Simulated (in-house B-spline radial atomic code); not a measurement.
Ionisation energies along the 33-electron series, configuration [Ar] 3d10 4s2 4p3, as differences of self-consistent energies. Dirac energy differences include first-order Breit, QED and recoil terms. NIST's values go from ground level to ground level; the uncertainty of those that are theory runs from under 0.1 % in few-electron ions to several per cent in heavy many-electron ones. Computed with an all-electron radial atomic-structure program (B-spline basis): Dirac-Hartree-Fock, average of the configuration, finite nuclei.

| ion | configuration after | ionisation energy (eV) | IE/(q+1)² (eV) | Breit and QED recoil part (eV) | tabulated value (eV) | tabulated kind | computed minus tabulated (eV) |
| --- | --- | --- | --- | --- | --- | --- | --- |
| Bi50+ | [Ar] 3d10 4s2 4p2 | 2895.7 | 1.1133 | -3.4628 | 2835 | tabulated theory | 61 |
| Po51+ | [Ar] 3d10 4s2 4p2 | 3002.4 | 1.1104 | -3.6502 | 2938 | tabulated theory | 64 |
| At52+ | [Ar] 3d10 4s2 4p2 | 3111.2 | 1.1076 | -3.8449 | 3042 | tabulated theory | 69 |
| Rn53+ | [Ar] 3d10 4s2 4p2 | 3222.1 | 1.105 | -4.047 | 3149 | tabulated theory | 73 |
| Fr54+ | [Ar] 3d10 4s2 4p2 | 3335.2 | 1.1025 | -4.2572 | 3257 | tabulated theory | 78 |
| Ra55+ | [Ar] 3d10 4s2 4p2 | 3450.3 | 1.1002 | -4.4753 | 3368 | tabulated theory | 82 |
| Ac56+ | [Ar] 3d10 4s2 4p2 | 3567.6 | 1.0981 | -4.7018 | 3479 | tabulated theory | 89 |
| Th57+ | [Ar] 3d10 4s2 4p2 | 3687.1 | 1.0961 | -4.9368 | 3593 | tabulated theory | 94 |
| Pa58+ | [Ar] 3d10 4s2 4p2 | 3808.8 | 1.0942 | -5.1807 | 3709 | tabulated theory | 100 |
| U59+ | [Ar] 3d10 4s2 4p2 | 3932.7 | 1.0924 | -5.4336 | 3827 | tabulated theory | 106 |

Where a p, d or f electron is removed, the computed value is a mean over both j, so part of the spin-orbit splitting enters the gap to the tabulated one, beside averaging over terms, missing correlation and the tabulated value's own uncertainty.

Time and hardware: 20 timed runs behind this took 0.4 to 1 s of wall time each (median 0.6 s), on one thread (processor not recorded).
